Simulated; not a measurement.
All-electron atom: Cf20+ in [Xe] 4f14 5d9 6p1 (not the ground configuration). Calculated with a radial shooting solver on a logarithmic mesh with Libxc functionals: scalar-relativistic Kohn-Sham, B86b exchange with PBE correlation, spin-polarised, spherical densities, point nucleus; open shells are filled with parallel spins first (spin-orbit coupling, left out, can overturn this in heavy ions).

Radial electron density D(r) = 4 pi r^2 rho(r):

r (bohr)  D(r) (e/bohr)   spin D(r)
0.001373          45.53  -0.0000681
0.001816          61.52  -0.0000317
0.002403          80.74    0.000103
0.003179          102.0    0.000478
0.004207          122.7     0.00140
0.005566          138.5     0.00349
0.007364          144.9     0.00792
0.009744          140.0      0.0166
0.01289           129.3      0.0318
0.01706           126.8      0.0547
0.02275           147.0      0.0830
0.0301            181.2       0.108
0.03983           196.3       0.136
0.0527            173.9       0.213
0.06973           156.0       0.371
0.09226           180.6       0.434
0.1221            184.1       0.153
0.1615            133.2      0.0565
0.2137            125.8       0.744
0.2828            138.7       0.712
0.3741            87.11      0.0265
0.495             48.89        1.31
0.6603            39.72        2.13
0.8736            18.66        1.70
1.156             4.580        1.67
1.529            0.8268       0.672
2.024           0.06497      0.0631
2.677         0.0009729    0.000970

D(r) has 4 maxima, at r = 0.00748, 0.0386, 0.108, 0.265 bohr, and minima at 0.0156, 0.0681, 0.190 bohr, inside which lie 1.83, 10.76, 30.10 electrons.

Cost: the run behind this took 0.49 s of wall time on one thread (processor not recorded).
